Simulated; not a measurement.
No XCIII, configuration [He] 2s2 2p4 3p2 (not the ground configuration).

Calculated with a radial shooting solver on a logarithmic mesh with Libxc functionals: Dirac Kohn-Sham, PBEsol, spin-unpolarised, spherical densities, point nucleus; open shells fill j = l - 1/2 first.

Energy parts (hartree):
| part | energy |
|---|---|
| total | -22143.9265 |
| kinetic | 32614.8843 |
| electron-nucleus | -55670.8440 |
| Hartree | 1108.1827 |
| exchange-correlation | -196.1496 |

Orbitals (lengths in bohr, moments of r in powers of bohr):
1s1/2: occ. 2; eigenvalue (hartree) -5919.083; <r^4> 1.089e-07; small-component weight 1.64e-01
2s1/2: occ. 2; eigenvalue (hartree) -1449.013; <r^4> 0.00001295; small-component weight 4.07e-02
2p1/2: occ. 2; eigenvalue (hartree) -1422.244; <r^4> 7.047e-06; small-component weight 4.06e-02
2p3/2: occ. 2; eigenvalue (hartree) -1173.032; <r^4> 0.00001580; small-component weight 3.31e-02
3s1/2: occ. 0; eigenvalue (hartree) -593.0216; <r^4> 0.0003538; small-component weight 1.64e-02
3p1/2: occ. 2; eigenvalue (hartree) -583.9365; <r^4> 0.0002802; small-component weight 1.63e-02
3p3/2: occ. 0; eigenvalue (hartree) -513.2859; <r^4> 0.0004742; small-component weight 1.42e-02
3d3/2: occ. 0; eigenvalue (hartree) -504.5690; <r^4> 0.0002570; small-component weight 1.39e-02
3d5/2: occ. 0; eigenvalue (hartree) -489.5810; <r^4> 0.0002980; small-component weight 1.35e-02

The highest occupied level is 3p1/2 at -15889.7 eV. The configuration is held as typed, so some empty levels lie below it. Summed over all electrons, <r^2> = 0.04173 bohr^2, which gives a Langevin (diamagnetic) susceptibility term of -0.033 x 10^-6 cm^3/mol. The density falls to 0.001 e/bohr^3 at r = 0.35 bohr.

The calculation behind this needed 0.06 s of wall time on one thread (processor not recorded).
